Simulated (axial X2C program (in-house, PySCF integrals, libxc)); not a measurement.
**Ω levels of PaH⁺ from open-shell CI on f2 s1 d(πδ)0**

Calculated with an in-house all-electron X2C program for linear molecules (integrals from PySCF): two-component X2C with atomic mean-field Coulomb and Gaunt terms, basis Pa dyall-v3z, H dyall-v3z (cores contracted in-house). Orbitals come from Hartree–Fock averaged over the configuration Pa f2 s1 d(πδ)0; CI then distributes these electrons over the f, s, d(πδ) shells of Pa.

R = 2.022 Å (near the minimum of the configuration average).

Active spinors (ω > 0):

| shell | ω | ε (eV) | character |
| --- | --- | --- | --- |
| f | 1/2 | -1.02 | 92% Pa f, 8% Pa d |
| f | 3/2 | -0.95 | 88% Pa f, 12% Pa d |
| f | 5/2 | -0.78 | 100% Pa f |
| f | 3/2 | -0.78 | 90% Pa f, 9% Pa d |
| f | 1/2 | -0.74 | 88% Pa f, 11% Pa d |
| f | 5/2 | -0.50 | 93% Pa f, 7% Pa d |
| f | 7/2 | -0.33 | 100% Pa f |
| s | 1/2 | -7.84 | 66% Pa s, 27% Pa d, 3% Pa p |
| d(πδ) | 3/2 | -3.20 | 91% Pa d, 7% Pa f |
| d(πδ) | 5/2 | -3.07 | 93% Pa d, 7% Pa f |
| d(πδ) | 1/2 | -2.90 | 80% Pa d, 10% Pa f, 6% Pa p |
| d(πδ) | 3/2 | -2.60 | 83% Pa d, 13% Pa f |

Lowest levels of this model:

```json
{"Ω": "7/2", "energy (cm⁻¹)": "0", "g∥": "4.54", "configuration": "77% f2 s1 + 12% f2 d(πδ)1"}
{"Ω": "5/2", "energy (cm⁻¹)": "598", "g∥": "2.97", "configuration": "88% f2 s1 + 8% f2 d(πδ)1"}
{"Ω": "3/2", "energy (cm⁻¹)": "951", "g∥": "1.81", "configuration": "93% f2 s1 + 6% f2 d(πδ)1"}
{"Ω": "1/2", "energy (cm⁻¹)": "1135", "g∥": "0.59", "configuration": "94% f2 s1"}
{"Ω": "9/2", "energy (cm⁻¹)": "1264", "g∥": "7.59", "configuration": "47% f2 s1 + 38% f2 d(πδ)1"}
{"Ω": "9/2", "energy (cm⁻¹)": "1430", "g∥": "7.55", "configuration": "48% f2 d(πδ)1 + 42% f2 s1"}
{"Ω": "7/2", "energy (cm⁻¹)": "1458", "g∥": "6.77", "configuration": "79% f2 s1 + 18% f2 d(πδ)1"}
{"Ω": "5/2", "energy (cm⁻¹)": "1531", "g∥": "4.96", "configuration": "73% f2 s1 + 20% f2 d(πδ)1"}
{"Ω": "3/2", "energy (cm⁻¹)": "1832", "g∥": "2.88", "configuration": "79% f2 s1 + 16% f2 d(πδ)1"}
{"Ω": "1/2", "energy (cm⁻¹)": "2063", "g∥": "0.95", "configuration": "86% f2 s1 + 12% f2 d(πδ)1"}
{"Ω": "11/2", "energy (cm⁻¹)": "3031", "g∥": "8.98", "configuration": "91% f2 d(πδ)1 + 7% f3"}
{"Ω": "7/2", "energy (cm⁻¹)": "3209", "g∥": "5.50", "configuration": "62% f2 d(πδ)1 + 27% f2 s1"}
{"Ω": "5/2", "energy (cm⁻¹)": "3746", "g∥": "3.94", "configuration": "51% f2 d(πδ)1 + 36% f2 s1"}
{"Ω": "3/2", "energy (cm⁻¹)": "4023", "g∥": "1.88", "configuration": "48% f2 s1 + 38% f2 d(πδ)1"}
{"Ω": "11/2", "energy (cm⁻¹)": "4340", "g∥": "11.07", "configuration": "50% f2 d(πδ)1 + 39% f2 s1"}
{"Ω": "1/2", "energy (cm⁻¹)": "4442", "g∥": "0.55", "configuration": "49% f2 d(πδ)1 + 29% f2 s1"}
{"Ω": "9/2", "energy (cm⁻¹)": "4516", "g∥": "8.51", "configuration": "54% f2 s1 + 36% f2 d(πδ)1"}
{"Ω": "7/2", "energy (cm⁻¹)": "4656", "g∥": "6.32", "configuration": "63% f2 s1 + 29% f2 d(πδ)1"}
{"Ω": "5/2", "energy (cm⁻¹)": "4877", "g∥": "4.40", "configuration": "63% f2 s1 + 30% f2 d(πδ)1"}
{"Ω": "3/2", "energy (cm⁻¹)": "4886", "g∥": "1.65", "configuration": "76% f2 s1 + 17% f2 d(πδ)1"}
{"Ω": "9/2", "energy (cm⁻¹)": "4915", "g∥": "9.76", "configuration": "81% f2 s1 + 15% f2 d(πδ)1"}
{"Ω": "11/2", "energy (cm⁻¹)": "4981", "g∥": "11.23", "configuration": "48% f2 s1 + 46% f2 d(πδ)1"}
{"Ω": "1/2", "energy (cm⁻¹)": "5117", "g∥": "0.89", "configuration": "79% f2 s1 + 17% f2 d(πδ)1"}
{"Ω": "13/2", "energy (cm⁻¹)": "6012", "g∥": "13.01", "configuration": "90% f2 d(πδ)1 + 7% f3"}
{"Ω": "13/2", "energy (cm⁻¹)": "7525", "g∥": "14.83", "configuration": "52% f2 d(πδ)1 + 39% f2 s1"}
{"Ω": "11/2", "energy (cm⁻¹)": "7615", "g∥": "11.77", "configuration": "56% f2 d(πδ)1 + 36% f2 s1"}
{"Ω": "13/2", "energy (cm⁻¹)": "8267", "g∥": "14.50", "configuration": "53% f2 d(πδ)1 + 39% f2 s1"}
{"Ω": "15/2", "energy (cm⁻¹)": "9288", "g∥": "16.79", "configuration": "92% f2 d(πδ)1 + 6% f3"}
{"Ω": "15/2", "energy (cm⁻¹)": "10947", "g∥": "17.26", "configuration": "89% f2 d(πδ)1 + 6% f1 d(πδ)2"}
{"Ω": "13/2", "energy (cm⁻¹)": "11119", "g∥": "15.08", "configuration": "79% f2 d(πδ)1 + 10% f2 s1"}
```

g∥ is the magnitude of 2⟨Lz + ge Sz⟩ for the +Ω component.

Problem. From Ω and g∥ of the lowest level, whose 2⟨Lz + ge Sz⟩ is positive, find ⟨Sz⟩ and ⟨Lz⟩ (ge = 2.0023).

Solution. Ω = ⟨Lz⟩ + ⟨Sz⟩ = 7/2 and ⟨Lz⟩ + ge⟨Sz⟩ = 2.270, so ⟨Sz⟩ = -1.23 and ⟨Lz⟩ = 4.73.

Occupations of the active spinors in the lowest level by ω, shell by shell in order of energy: -7/2: 0.00; -5/2: 0.00 0.00 0.00; -3/2: 0.00 0.00 0.00 0.00; -1/2: 0.10 0.01 0.83 0.01; 1/2: 0.04 0.00 0.02 0.02; 3/2: 0.63 0.14 0.18 0.02; 5/2: 0.94 0.04 0.00; 7/2: 0.01. The leading determinant has weight 0.58 among 143.

This point took 2.1 s on 1 thread of Arm Neoverse V2, on a shared host.

Dynamic correlation is missing, so gaps between terms are too wide and other configurations may lie lower; the lowest level listed is that of this model, not necessarily the ground state. At most 4 roots were kept for each Ω > 0 (twice that for Ω = 0) within 2.2 eV of the lowest, so higher up levels can be missing between those listed; levels with Ω > 0 are doubly degenerate and listed once, Ω = 0 levels singly. States that fill the shells left empty in the average are placed too high.
